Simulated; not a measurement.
Consider the ligand exchange at the Si–C bond: `B[SiH2]CCl` + `O[SiH2]F` → `B[SiH2]O[SiH2]F` + `CCl`.

Computed with an electronic-structure code on PBE0-D4/def2-TZVP structures; ΔE is electronic, products minus reactants. CCSD(T)/CBS adds triple-zeta CCSD(T) − MP2 to the extrapolated MP2 energy (def2 sets, frozen cores). This one scheme is used for every species. DFT in def2-TZVPP. B3LYP here is the variant with VWN-RPA as its local correlation; programs differ in this. One conformer a species, not always the lowest. Close contacts that the SMILES don't draw, and that count in the energies: Cl···B 2.22 Å in `B[SiH2]CCl`.

**Question.** Is it downhill or uphill in electronic energy at CCSD(T)/CBS, and by how much? (An estimate is asked.)

**Answer.** The calculation gave: Downhill: ΔE = -26.2 kcal/mol.

**Question.** What do these levels give: PBE-D4, r2SCAN-D4, PBE0-D4, ωB97X-V, ωB97M-V, B2PLYP, B3LYP, MP2/def2-TZVPP, SCS-MP2/def2-TZVPP, HF/def2-QZVPP, SCS-MP2/def2-QZVPP, CCSD/CBS(def2)? (An estimate is asked.)

**Answer.** The calculation gave: PBE-D4 -19.6, r2SCAN-D4 -24.4, PBE0-D4 -22.5, ωB97X-V -26.6, ωB97M-V -24.9, B2PLYP -28.0, B3LYP -28.9, MP2/def2-TZVPP -25.1, SCS-MP2/def2-TZVPP -28.2, HF/def2-QZVPP -41.3, SCS-MP2/def2-QZVPP -28.5, CCSD/CBS(def2) -28.7 kcal/mol.

Largest T1 diagnostic among the species: 0.012.

In def2-TZVPP, CCSD(T) changes the Hartree–Fock value by +14.5 kcal/mol (the triples alone add +2.5 kcal/mol) and MP2 changes it by +15.5 kcal/mol. From PBE to PBE0 (25 % exact exchange), in def2-TZVPP and without D4, ΔE moves by −2.7 kcal/mol. The D4 term adds +0.9 kcal/mol with B3LYP and +0.4 kcal/mol with PBE0; it sums over pairs of atoms, weighted by their polarisabilities, and B3LYP, whose exchange is more repulsive, gets the larger term.

Wall-clock times of runs on species here (5 to 11 atoms): PBE0-D4/def2-TZVPP single point (4 runs), 1.3 to 4.1 s each; r2SCAN-D4/def2-TZVPP single point (4 runs), 2.9 to 7 s each; wB97X-V/def2-TZVPP single point (4 runs), 3.8 to 11 s each; MP2/def2-QZVPP single point (3 runs), 7.5 to 30 s each; PBE0-D4/def2-TZVP relaxation (4 runs), 6.5 to 80 s each; CCSD(T)/def2-TZVPP single point (4 runs), 3 s to 2.5 min each. They ran on 2 to 4 threads of Arm Neoverse V2 (where recorded). Some hosts were shared with other jobs. The program was a development build.
